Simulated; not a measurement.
Two isomers of C2H5ClO2Si: A = `O/C=C(\O)[SiH2]Cl`, B = `Cl[SiH2]OC1CO1`.

Gas-phase electronic energies from the program, PBE0-D4/def2-TZVP geometries. CBS: MP2 limit from def2 TZ/QZ plus the TZ coupled-cluster correction, frozen cores. Functionals use def2-TZVPP. B3LYP here is the variant with VWN-RPA as its local correlation; programs differ in this. One conformer a species, not always the lowest.

Which isomer does CCSD(T)/CBS put lower? Give the gap. (Best estimate.)

The calculation gave: B, by 8.5 kcal/mol.

Give E(B) − E(A) in kcal/mol with PBE-D4, HF/def2-TZVPP, ωB97M-V, B3LYP, B2PLYP, CCSD(T)/def2-TZVPP, PBE0-D4. (Estimate.)

The program gave: PBE-D4 -6.1, HF/def2-TZVPP -12.7, ωB97M-V -9.5, B3LYP -7.7, B2PLYP -9.0, CCSD(T)/def2-TZVPP -9.7, PBE0-D4 -8.4. None reverses the order clearly.

Largest T1 diagnostic: 0.012.

In def2-TZVPP, CCSD(T) changes the Hartree–Fock value by +3.0 kcal/mol (the triples alone add +1.0 kcal/mol) and MP2 changes it by +1.7 kcal/mol. From PBE to PBE0 (25 % exact exchange), in def2-TZVPP and without D4, E(B) − E(A) moves by −2.2 kcal/mol.

Wall-clock times of runs on species here (11 atoms): PBE-D4/def2-TZVPP single point (2 runs), 3.1 to 3.2 s each; CCSD(T)/def2-TZVPP single point (2 runs), 5 to 5.2 min each. They ran on 4 threads of Arm Neoverse V1. The hosts were shared, so the times are rough. The program was a development build.
